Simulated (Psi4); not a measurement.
Intended: I2Sn, triplet, at a GFN2-xTB geometry (such geometries of metal compounds can be far from the true shape) (the spin is typed, not shown lowest) (core potentials on I, Sn), R2SCAN/def2-SV(P) in Psi4 1.11.

Input for Psi4:
```
memory 2 GB

molecule {
0 3
Sn   -0.00452979    0.00050270    1.53777090
I     0.88524301   -1.50195599   -0.72227137
I    -0.39892772    0.67594327    0.51796884
}

set {
  basis def2-sv(p)
  reference uks
}

energy('r2scan')
print_variables()
```

What the program printed (banner, timings and long lists left out):

```
   => Loading Basis Set <=

    Name: DEF2-SV(P)
    Role: ORBITAL
    Keyword: BASIS

    !!!  WARNING: ECP capability is in beta. Please check occupations closely.  !!!

         ---------------------------------------------------------
                                   SCF
               by Justin Turney, Rob Parrish, Andy Simmonett
                          and Daniel G. A. Smith
                              UKS Reference
         ---------------------------------------------------------

  ==> Geometry <==

    Molecular point group: cs
    Full point group: Cs

    Geometry (in Angstrom), charge = 0, multiplicity = 3:

       Center              X                  Y                   Z               Mass
    ------------   -----------------  -----------------  -----------------  -----------------
         SN          -0.327353953534    -1.113769525120     0.000000000000   119.902201630000
         I            1.418798667812     1.146279110624     0.000000000000   126.904471900000
         I           -1.109507283882    -0.093964592696     0.000000000000   126.904471900000

  Running in cs symmetry.

  Rotational constants: A =      0.16567  B =      0.02637  C =      0.02275 [cm^-1]
  Rotational constants: A =   4966.51485  B =    790.42899  C =    681.90301 [MHz]
  Nuclear repulsion =  445.809284462535857

  Charge       = 0
  Multiplicity = 3
  Electrons    = 72
  Nalpha       = 37
  Nbeta        = 35

  ==> Algorithm <==

  SCF Algorithm Type is DF.
  DIIS enabled.
  MOM disabled.
  Fractional occupation disabled.
  Guess Type is SAD.
  Energy threshold   = 1.00e-06
  Density threshold  = 1.00e-06
  Integral threshold = 1.00e-12

  ==> Primary Basis <==

  Basis Set: DEF2-SV(P)
    Blend: DEF2-SV(P)
    Number of shells: 30
    Number of basis functions: 78
    Number of Cartesian functions: 84
    Spherical Harmonics?: true
    Max angular momentum: 2

  Core potential: DEF2-SV(P)
    Number of shells: 12
    Number of ECP primitives: 76
    Number of ECP core electrons: 84
    Max angular momentum: 3

  ==> DFT Potential <==

   => LibXC <=

    Version 7.1.2
    S. Lehtola, C. Steigemann, M. J. T. Oliveira, and M. A. L. Marques,  SoftwareX 7, 1–5 (2018) (10.1016/j.softx.2017.11.002)

   => Composite Functional: R2SCAN <=

    r2SCAN Meta-GGA XC Functional  (0.1021/acs.jpclett.0c02405)
    J. W. Furness, A. D. Kaplan, J. Ning, J. P. Perdew, J. Sun  J. Phys. Chem. Lett.  11, 8208–8215, 2020

    Deriv               =              1
[...]

   @Spin Contamination Metric:   6.322082865E-03
   @S^2 Expected:                2.000000000E+00
   @S^2 Observed:                2.006322083E+00
   @S   Expected:                1.000000000E+00
   @S   Observed:                1.000000000E+00

    Orbital Energies [Eh]
    ---------------------

    Alpha Occupied:

[...]
      12App   -0.127536

    Alpha Virtual:

[...]
    Beta Occupied:

[...]
    Beta Virtual:

[...]
      54Ap    56.556995

    Final Occupation by Irrep:
             Ap   App
    DOCC [    24,   11 ]
    SOCC [     1,    1 ]
    NA   [    25,   12 ]
    NB   [    24,   11 ]

  @DF-UKS Final Energy:  -806.02754020596478

   => Energetics <=

    Nuclear Repulsion Energy =            445.8092844625358566
    One-Electron Energy =               -2282.3048696718469728
    Two-Electron Energy =                1094.5572947708956235
    DFT Exchange-Correlation Energy =     -64.0892497675491342
    Empirical Dispersion Energy =           0.0000000000000000
    VV10 Nonlocal Energy =                  0.0000000000000000
    Total Energy =                       -806.0275402059647831

  UHF NO Occupations:
  HONO-2 :   24 Ap 1.9986298
  HONO-1 :   12App 1.0000000
  HONO-0 :   25 Ap 1.0000000
  LUNO+0 :   26 Ap 0.0013702
  LUNO+1 :   27 Ap 0.0007858
  LUNO+2 :   13App 0.0006939
  LUNO+3 :   28 Ap 0.0001217

Computation Completed

Properties will be evaluated at   0.000000,   0.000000,   0.000000 [a0]

Properties computed using the SCF density matrix

 Multipole Moments:

 ------------------------------------------------------------------------------------
     Multipole            Electronic (a.u.)      Nuclear  (a.u.)        Total (a.u.)
 ------------------------------------------------------------------------------------

 L = 1.  Multiply by 2.5417464519 to convert [e a0] to [Debye]
 Dipole X            :         -2.8821224            1.0024952           -1.8796272
 Dipole Y            :         -4.2318076            3.4108298           -0.8209779
 Dipole Z            :          0.0000000            0.0000000            0.0000000
 Magnitude           :                                                    2.0510980

 ------------------------------------------------------------------------------------

  Variable Map:
  ----------------------------------------------------------------------------
[...]
  Array Variable Map:
  ----------------------------------------------------------------------------
[...]
[...]
```

### Question
Find the mistake and give the fix.

### Answer
Atom 3 was placed far too close to atom 1. The run ends without an error, but with the wrong result: -806.02754 Eh against -810.04868 Eh for the correct input (4.02 Eh). Signs: nuclear repulsion 445.81 Eh in place of 298.74 Eh. Mend: move it back to a bonding distance.
```diff
-I    -0.39892772    0.67594327    0.51796884
+I    -0.88096963    1.50148174   -0.72845590
 }
```
